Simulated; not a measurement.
Correlation energies from several functionals, in hartree. Species: C4+ [He]; Zn [Ar] 3d10 4s2; Mo [Kr] 4d5 5s1. Calculated with a radial shooting solver on a logarithmic mesh with Libxc functionals: non-relativistic Kohn-Sham, exchange-only LDA, spin-polarised, spherical densities, point nucleus. Every spin shell is full or empty, so the densities are truly spherical. Functionals are evaluated on that one density, not self-consistently.

functional	C4+	Zn	Mo
PW92	-0.17243	-2.6504	-3.8107
VWN5	-0.17335	-2.6627	-3.8283
Chachiyo	-0.16940	-2.6094	-3.7550
PBE	-0.046873	-1.3984	-2.0764
PBEsol	-0.060251	-1.6054	-2.3647
LYP	-0.050183	-1.4292	-1.9968
P86	-0.057985	-1.5927	-2.3579
AM05	-0.15029	-2.4389	-3.5382
OP (B88)	-0.071515	-1.3739	-1.9269
revTPSS	-0.050133	-1.4270	-2.1002
SCAN	-0.042841	-1.4241	-2.0843
r2SCAN	-0.042841	-1.4330	-2.1020
B95	-0.063787	-1.6734	-2.5000
Tao-Mo	-0.032541	-1.3335	-1.9932

Run times: 3 timed runs behind this took 0.17 to 0.48 s of wall time each, on one thread (processor not recorded).
